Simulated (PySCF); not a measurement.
## Vertical ionisation of several complexes

Computed with PySCF 2.14.0, B3LYP, def2-SVP on the ligands and scalar-relativistic core potentials on the metal (def2; Stuttgart 1997 for actinides; CRENBL for Ra), no spin-orbit coupling, vacuum. One electron is taken off at the relaxed geometry; the lower of the one or two spin states computed is given. Charges are Mulliken's.

The compounds:

```tsv
compound	state	point group	M–first ligand (Å)
[La(H2CO)]3+	singlet	C2v	2.244
[Ta(H2CO)4]3+	singlet	D2	1.962
[La(H2O)3]3+	singlet	D3, nearly planar	2.420
[La(H2O)2]3+	singlet	Cs	2.385
[Lu(H2O)]3+	singlet	C2v	2.080
[Ac(NH3)]3+	singlet	C3v	2.571
```

Task: Order them by vertical ionisation energy, lowest first.
A. [La(H2CO)]3+
B. [Ac(NH3)]3+
C. [Lu(H2O)]3+
D. [La(H2O)2]3+
E. [La(H2O)3]3+
F. [Ta(H2CO)4]3+

Result: F (19.73 eV), E (26.37 eV), A (27.02 eV), B (28.81 eV), D (28.93 eV), C (32.31 eV).

Task: What are the other results?

Result: 
| compound | ionisation energy (eV) | −ε(HOMO) (eV) | state after | change of charge on M (e) | spin on M after (e) |
| --- | --- | --- | --- | --- | --- |
| [La(H2CO)]3+ | 27.02 | 24.12 | doublet | 0.29 | 0.01 |
| [Ta(H2CO)4]3+ | 19.73 | 18.04 | doublet | 0.24 | 0.83 |
| [La(H2O)3]3+ | 26.37 | 24.12 | doublet | 0.17 | -0.06 |
| [La(H2O)2]3+ | 28.93 | 25.36 | doublet | 0.16 | 0.00 |
| [Lu(H2O)]3+ | 32.31 | 28.65 | doublet | 0.29 | 0.00 |
| [Ac(NH3)]3+ | 28.81 | 25.64 | doublet | 0.33 | 0.07 |

One start shape was tried for each compound. Distances are means of the shortest metal–ligand contacts. Open shells may have lower solutions than those found. Not shown here to be minima: [La(H2O)3]3+, [La(H2O)2]3+.

Time and hardware: 19 timed runs behind this (inputs of 4 to 17 atoms) needed 1.1 s to 2 min of wall time each (median 14 s), on 2 to 4 threads of various Arm Neoverse and Intel Xeon processors. The hosts were shared with other jobs, which can slow a run.
